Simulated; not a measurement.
Correlation energies from several functionals, in hartree. Species: Li [He] 2s1; Fe14+ [Ne] 3s2; Tl2+ [Xe] 4f14 5d10 6s1; Bk4+ [Rn] 5f7; Ra [Rn] 7s2. Calculated with a radial shooting solver on a logarithmic mesh with Libxc functionals: non-relativistic Kohn-Sham, LDA (Slater exchange, Perdew-Wang correlation), spin-polarised, spherical densities, point nucleus. Every spin shell is full or empty, so the densities are truly spherical. Functionals are evaluated on that one density, not self-consistently.

functional         Li     Fe14+     Tl2+     Bk4+       Ra
PW92         -0.15016   -1.2345  -8.3458  -10.085  -9.1831
PZ           -0.14953   -1.2347  -8.3522  -10.089  -9.1943
Wigner       -0.10415  -0.65387  -4.2794  -4.9897  -4.7338
Chachiyo     -0.14699   -1.2200  -8.2556  -9.9752  -9.0857
PBEsol      -0.064210  -0.57855  -5.4969  -6.6985  -6.0712
LYP         -0.053743  -0.57328  -4.3366  -5.1605  -4.7569
P86         -0.052176  -0.61770  -5.5149  -6.7305  -6.1078
AM05         -0.13110   -1.1147  -7.8696  -9.5446  -8.6624
OP (B88)    -0.061758  -0.55899  -4.2586  -5.0872  -4.6612
revTPSS     -0.052013  -0.49597  -4.9498  -6.0454  -5.4724
SCAN        -0.045990  -0.49658  -4.9407  -6.0580  -5.4710
r2SCAN      -0.046033  -0.50183  -4.9546  -6.0673  -5.4914
B95         -0.053623  -0.67319  -6.1052  -7.5388  -6.7585

Timing: 5 timed runs behind this took 0.12 to 0.47 s of wall time each (median 0.42 s), on one thread (processor not recorded).
